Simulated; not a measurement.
W(CtBu)(OH)3 (C5H12O3W). The state is a singlet with charge 0. Geometry PBE-D4/def2-SVP.

```csv
atom,x (Å),y (Å),z (Å)
C1,0.196,0.189,-0.412
C2,-0.378,-0.396,0.833
C3,0.750,-1.057,1.658
C4,-1.030,0.741,1.655
C5,-1.444,-1.449,0.456
O6,1.874,2.390,-1.121
O7,-0.798,1.405,-2.795
O8,1.886,-0.397,-2.767
W9,0.839,0.935,-1.872
H10,1.232,-1.877,1.088
H11,0.341,-1.486,2.598
H12,1.531,-0.317,1.923
H13,-1.469,0.338,2.592
H14,-1.836,1.232,1.074
H15,-0.282,1.513,1.923
H16,-0.996,-2.273,-0.135
H17,-2.251,-0.993,-0.152
H18,-1.898,-1.886,1.370
H19,2.365,2.900,-1.799
H20,-0.642,1.789,-3.684
H21,2.010,-1.302,-2.431
```

In the def2 sets W takes a core potential; there is no spin–orbit coupling. The restricted singlet is unstable towards broken spin symmetry in Hartree–Fock (as tested in another run); at PBE-D4/def2-SVP, r2SCAN-D4/def2-TZVP, PBE0-D4/def2-SVP, PBE0-D4/def2-TZVP and others this wasn't settled.

Estimate the orbital energies around the gap (eV) with PBE-D4/def2-SVP, r2SCAN-D4/def2-TZVP, PBE0-D4/def2-SVP, PBE0-D4/def2-TZVP, ωB97X-V/def2-TZVP.


```tsv
orbital	PBE-D4/def2-SVP	r2SCAN-D4/def2-TZVP	PBE0-D4/def2-SVP	PBE0-D4/def2-TZVP	ωB97X-V/def2-TZVP
HOMO−13	-9.15	-9.64	-10.78	-10.84	-13.46
HOMO−12	-9.10	-9.59	-10.72	-10.78	-13.40
HOMO−11	-8.86	-9.37	-10.60	-10.69	-13.30
HOMO−10	-8.69	-9.26	-10.45	-10.56	-13.15
HOMO−9	-8.42	-9.01	-10.19	-10.35	-12.93
HOMO−8	-8.41	-8.89	-9.99	-10.04	-12.59
HOMO−7	-8.11	-8.64	-9.80	-9.92	-12.52
HOMO−6	-7.83	-8.28	-9.39	-9.53	-12.09
HOMO−5	-7.80	-8.21	-9.30	-9.33	-11.80
HOMO−4	-7.79	-8.19	-9.28	-9.31	-11.78
HOMO−3	-7.52	-7.97	-9.08	-9.12	-11.53
HOMO−2	-7.20	-7.78	-8.85	-9.00	-11.47
HOMO−1	-5.15	-5.45	-6.39	-6.42	-8.71
HOMO	-4.97	-5.29	-6.22	-6.27	-8.55
LUMO	-1.19	-1.20	-0.45	-0.50	1.27
LUMO+1	-1.16	-1.19	-0.31	-0.45	1.63
LUMO+2	-1.06	-0.81	-0.28	-0.43	1.74
LUMO+3	-0.58	-0.48	0.22	-0.01	1.93
LUMO+4	0.10	0.22	1.02	0.76	2.80
LUMO+5	0.29	0.43	1.17	1.05	3.11
```

Wall-clock times with 21 atoms in the input: PBE-D4/def2-SVP single point, 6 s; PBE0-D4/def2-SVP single point, 9.5 s; PBE0-D4/def2-TZVP single point, 20 s; r2SCAN-D4/def2-TZVP single point, 21 s; wB97X-V/def2-TZVP single point, 46 s. They ran on 4 threads of Arm Neoverse N1. Launch command: `dft run in.yaml --threads 4 --pin off --events-out ev --progress --plain --max-ram 4787MiB`. Each time covers all that its run computed. The hosts were shared, and the program was a development build.
